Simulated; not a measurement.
Reaction (redistribution): `C=[CH][GeH2][OH]` + `[SiH3]SS` → `[OH][GeH2][S]S` + `C=C[SiH3]`

Isolated molecules relaxed with PBE0-D4/def2-TZVP; ΔE leaves out vibrations. CBS: MP2 limit from def2 TZ/QZ plus the TZ coupled-cluster correction, frozen cores. DFT in def2-TZVPP. For Ge outer-core shells are correlated without core-valence functions, which leaves a few kJ/mol of doubt a bond. Scalar relativity is left out up to krypton. Each species was taken in one conformer, which may not be the lowest.

Task: Is it downhill or uphill in electronic energy at CCSD(T)/CBS, and by how much? (Best estimate.)

Result: the program gave: Downhill: ΔE = -6.8 kJ/mol.

Task: What do these levels give: PBE0-D4, ωB97M-V, PBE, HF/def2-TZVPP, CCSD/def2-TZVPP, HF/def2-QZVPP? (Estimate.)

Result: the program gave: PBE0-D4 -10.1, ωB97M-V -9.0, PBE -11.3, HF/def2-TZVPP -8.6, CCSD/def2-TZVPP -5.8, HF/def2-QZVPP -9.2 kJ/mol.

Largest T1 diagnostic among the species: 0.012.

Wall times of runs on species here: PBE0-D4/def2-TZVP vibrational analysis (3 runs), 65 to 78 s each. They ran on 2 to 4 threads of Arm Neoverse V1 (where recorded). Some shared hosts; development build.
